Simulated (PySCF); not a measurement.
In(OH)3(OH2) (H5InO4), SMILES O.[In]([OH])([OH])[OH] (of its parts, which are bonded in the computed structure), neutral, multiplicity 1.

The structure is a stationary point at PBE0-D3(BJ)/def2-SVP. The structure was generated by enumeration; whether it is a known compound was not checked. The def2 effective core potentials stand for the cores of In; spin–orbit coupling is left out. Other conformers were not sampled.

All values below come from PySCF with PBE0-D3(BJ)/def2-SVP.

Frequencies are harmonic and unscaled.

Computed vibrational spectrum:
| mode | ν (cm⁻¹) | IR (km/mol) | moving atoms (share of kinetic energy) |
|---|---|---|---|
| 1 | 68 | 15.2 | O 81 %, H 14 % |
| 2 | 112 | 7.6 | O 70 %, In 16 %, H 14 % |
| 3 | 120 | 26.6 | O 79 %, H 12 %, In 9 % |
| 4 | 129 | 15.4 | O 70 %, In 21 %, H 8 % |
| 5 | 204 | 31.8 | H 77 %, O 19 % |
| 6 | 234 | 161.6 | H 54 %, O 43 % |
| 7 | 244 | 39.4 | H 55 %, O 37 % |
| 8 | 276 | 23.3 | H 66 %, O 30 % |
| 9 | 303 | 42.2 | O 56 %, H 39 % |
| 10 | 451 | 144.4 | H 92 % |
| 11 | 562 | 48.6 | O 87 %, H 9 % |
| 12 | 575 | 119.3 | H 78 %, O 22 % |
| 13 | 599 | 60.8 | O 86 %, In 11 % |
| 14 | 627 | 104.2 | O 78 %, In 18 % |
| 15 | 759 | 51.1 | H 91 %, O 9 % |
| 16 | 812 | 57.9 | H 93 % |
| 17 | 836 | 113.3 | H 93 % |
| 18 | 933 | 276.5 | H 93 % |
| 19 | 1628 | 59.8 | H 94 % |
| 20 | 3391 | 305.4 | H 94 % |
| 21 | 3883 | 118.6 | H 94 % |
| 22 | 3893 | 56.1 | H 94 % |
| 23 | 3898 | 48.0 | H 94 % |
| 24 | 3912 | 52.3 | H 94 % |
